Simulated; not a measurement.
Reactions of CH$_{6}$BNO$_{2}$, SMILES `COB(N)O`.

Program: an electronic-structure code. Geometries: PBE0-D4/def2-TZVP. ΔE: electronic, gas phase. CCSD(T)/CBS is the MP2 limit (def2-TZVPP, def2-QZVPP) plus CCSD(T) − MP2 in def2-TZVPP, frozen cores. This one scheme is used for every species. DFT in def2-TZVPP. Elements past krypton have def2 core potentials. For Br, In, Ti outer-core shells are correlated without core-valence functions, which leaves a few kJ/mol of doubt a bond. Scalar relativity is left out up to krypton. One conformer a species, not always the lowest.

```tsv
reaction	CCSD/CBS(def2) (kJ/mol)	r2SCAN-D4 (kJ/mol)	ωB97X-V (kJ/mol)	PBE-D4 (kJ/mol)
`COB(N)O` + `N=C(N)[SiH3]` → `COBO` + `N=C(N)[SiH2]N`	28	30	28	28
`COB(N)O` + `COC(C)(C)C` → `COB(O)OC` + tert-butylamine	-32	-27	-28	-26
`COB(N)O` + `C[O][In]([Cl])[Br]` → `COB(N)OC` + `[OH][In]([Cl])[Br]`	-5	-4	-6	-3
`COB(N)O` + `OBCCBr` → `COB(N)Br` + `OBCCO`	71	67	66	62
`COB(N)O` + `[SH][Ti]([Cl])([Cl])[Cl]` → `COB(O)S` + `[NH2][Ti]([Cl])([Cl])[Cl]`	39	48	36	46
`COB(N)O` + `BOCO[SiH3]` → `COB(O)O[SiH3]` + `BOCN`	-40	-40	-37	-38
`COB(N)O` + `CCCO` → `CCCOC` + `NB(O)O`	-13	-13	-13	-13
```

(1) Give the CCSD(T)/CBS values in the same order. (Estimate.)

Largest T1 diagnostic: 0.026, for `[SH][Ti]([Cl])([Cl])[Cl]`, so its coupled-cluster energy is less sure.

Answers

(1) The calculation gave: 27, -31, -4, 70, 45, -40, -13 kJ/mol.

Wall-clock times of runs on species here: PBE0-D4/def2-TZVP vibrational analysis (15 runs), 74 s to 5.1 min each. They ran on 2 to 8 threads of various AMD EPYC, Arm Neoverse and Intel Xeon processors (where recorded), plus one NVIDIA H100 GPU for one of the runs. Some shared hosts and GPUs; development build.
